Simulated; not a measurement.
All-electron atom: Cr2+ in [Ar] 3d4.

Method: Dirac Kohn-Sham, PBEsol, spin-unpolarised, spherical densities, point nucleus; open shells fill j = l - 1/2 first; computed with a radial shooting solver on a logarithmic mesh with Libxc functionals.

Energy parts (eV):
total: -28534.822
kinetic: 28868.005
electron-nucleus: -67722.043
Hartree: 11598.876
exchange-correlation: -1279.661

Orbitals (lengths in bohr, moments of r in powers of bohr):
orbital	occ.	eigenvalue (eV)	<1/r>	<r^2>
1s1/2	2	-5894.391	23.87	0.005439
2s1/2	2	-687.4746	5.063	0.1017
2p1/2	2	-587.1793	5.005	0.08211
2p3/2	4	-578.5467	4.929	0.08380
3s1/2	2	-94.8174	1.574	0.9320
3p1/2	2	-66.9484	1.448	1.066
3p3/2	4	-65.9147	1.431	1.086
3d3/2	4	-22.8338	1.087	1.925
3d5/2	0	-22.7389	1.083	1.938
4s1/2	0	-18.4120	0.4881	8.201
4p1/2	0	-13.2834	0.4079	11.55
4p3/2	0	-13.1904	0.4050	11.70

The highest occupied level is 3d3/2 at -22.834 eV. Summed over all electrons, <r^2> = 16.75 bohr^2, which gives a Langevin (diamagnetic) susceptibility term of -13.3 x 10^-6 cm^3/mol. For comparison, the ionisation energy in NIST's Atomic Spectra Database is 30.96 eV (measured). In exact Kohn-Sham theory the highest level is minus the ionisation energy, but local and semilocal functionals leave it too shallow, through self-interaction and a potential that decays too fast; potentials with the right tail come closer. The density falls to 0.001 e/bohr^3 at r = 3.12 bohr.

Beside tabulated values, note that spin-unpolarised runs miss the spin-polarisation part of the exchange energy of open shells.

Timing: the calculation behind this took 0.09 s (wall time) on one thread (processor not recorded).
